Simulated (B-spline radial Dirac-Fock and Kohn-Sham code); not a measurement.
**Core and valence levels of Te²⁺**

System: tellurium as Te²⁺, configuration [Kr] 4d10 5s2 5p2, inside a Watson sphere of charge -2 and radius 2.7 Å (a model of the Madelung potential; inside it an electron's potential energy is raised by 10.7 eV); nuclear rms radius 4.7423 fm (A = 130).

The run's input, task.json:

```json
{"items": [{
  "Z": 52,
  "q": 2,
  "cfg": [[1, 0, 2], [2, 0, 2], [2, 1, 6], [3, 0, 2], [3, 1, 6], [3, 2, 10], [4, 0, 2], [4, 1, 6], [4, 2, 10], [5, 0, 2], [5, 1, 2]],
  "A": 130,
  "rrms": 4.7423,
  "watson": [-2, 2.7],
  "do": ["binding"]
}]}
```

Command: `python xray_run.py task.json out`

Calculated with a radial atomic solver, using relaxed Dirac-Fock hole states (ΔSCF) with Breit and QED corrections and a finite nucleus. Correlation and solid-state effects are left out. Energies are counted from the vacuum level.

All terms are in eV, carry their sign (relaxation lowers the binding energy) and add up to the binding energy; ⟨r⟩ is the mean radius of the orbital in the initial state.

```csv
subshell,−ε (Koopmans),relaxation,Gaunt,retardation,self-energy,vacuum polarisation,binding energy,⟨r⟩ (bohr)
K (1s),32007.6,-66.02,-78.62,6.33,-42.59,5.80,31832.6,0.028
L1 (2s),5012.1,-35.03,-7.21,0.42,-5.27,0.67,4965.6,0.119
L2 (2p1/2),4682.8,-38.58,-12.92,1.44,0.36,-0.02,4633.1,0.101
L3 (2p3/2),4407.2,-37.29,-9.25,1.72,-0.14,-0.04,4362.2,0.106
M1 (3s),1046.3,-14.72,-0.99,0.03,-1.07,0.13,1029.6,0.320
M2 (3p1/2),909.7,-15.26,-1.95,0.20,0.08,-0.01,892.8,0.311
M3 (3p3/2),856.9,-14.72,-1.27,0.26,-0.02,-0.01,841.2,0.322
M4 (3d3/2),619.1,-16.29,-0.56,0.02,0.11,-0.01,602.4,0.294
M5 (3d5/2),608.2,-16.07,-0.26,0.03,0.07,-0.01,592.0,0.297
N1 (4s),202.3,-4.50,-0.14,0.00,-0.21,0.03,197.5,0.766
N2 (4p1/2),153.1,-4.29,-0.30,0.03,0.02,0.00,148.6,0.805
N3 (4p3/2),143.0,-4.04,-0.17,0.04,0.01,0.00,138.8,0.831
N4 (4d3/2),62.80,-3.37,-0.01,0.00,0.02,0.00,59.45,0.957
N5 (4d5/2),61.23,-3.28,0.03,0.00,0.02,0.00,57.99,0.969
O1 (5s),26.40,-0.45,-0.01,0.00,-0.03,0.00,25.91,2.016
"O2,3 (5p)",15.91,-0.29,-0.02,0.00,0.00,0.00,15.61,2.394
```

For the deepest level, K (1s), the Breit terms make up -0.227 % of the binding energy, QED -0.116 % and orbital relaxation -0.207 %.

Spin-orbit splittings: 2p 270.9 eV, 3p 51.62 eV, 3d 10.39 eV, 4p 9.74 eV, 4d 1.45 eV.
